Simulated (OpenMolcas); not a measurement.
## At2+: effect of the basis set

| Quantity | Value |
| --- | --- |
| Program | OpenMolcas |
| Method | XMS-CASPT2, IPEA 0.25 Eh, imaginary shift 0.1 Eh (closed shells correlated: 5d 6s) |
| Active space | 3 electrons in 3 orbitals (6p) |
| State averaging | 2S+1 = 4 odd, 1 root; 2S+1 = 2 odd, 8 roots |
| Spin-orbit coupling | RASSI with atomic mean-field integrals over the reference wave functions, term energies averaged over their components |

A. ANO-R2 [8s7p5d3f1g], X2C, finite nucleus; CASPT2 step of the order of 1.3 core-seconds
B. ANO-RCC-VTZP [8s7p5d3f2g], DKH2, point nucleus; CASPT2 step of the order of 1.6 core-seconds
C. ANO-R3 [9s8p6d3f3g2h], X2C, finite nucleus; CASPT2 step of the order of 2.2 core-seconds

Energies in cm-1 above 6s2 6p3 2D* 3/2.

| Level | A | B | C |
| --- | --- | --- | --- |
| 6s2 6p3 2D* 3/2 [55 %] | 0.0 | 0.0 | 0.0 |
| 6s2 6p3 2D* 5/2 | 6540 | 5870 | 6490 |
| 6s2 6p3 2P* 1/2 | 15750 | 14990 | 15590 |
| 6s2 6p3 2P* 3/2 [62 %] | 35040 | 34870 | 35260 |

A puts 6s2 6p3 4S* 3/2 [54 %] lowest. B puts 6s2 6p3 4S* 3/2 [49 %] lowest. C puts 6s2 6p3 4S* 3/2 [53 %] lowest.

Among A to C the level of the table that moves most is 6s2 6p3 2P* 1/2, by 760 cm-1 (lowest in B, highest in A). Moves below CASPT2's spread within the term are not significant.

CASPT2 does not keep the components of a term degenerate, so their means are used; among the terms shown or strongly mixed into the levels shown the widest spread is 1800 cm-1 (6s2 6p3 2D*, B). Spin-orbit splittings of 6p shells tend to come out small when the coupling is added on scalar orbitals. With the s shell closed, the reference lacks s² → p² mixing. Only configurations of the active space appear. Levels that lie high or do not pair safely by name in every column are left out.

A share in square brackets marks a mixed level and gives the weight of the term that names it, the lowest over the columns. * marks odd parity.
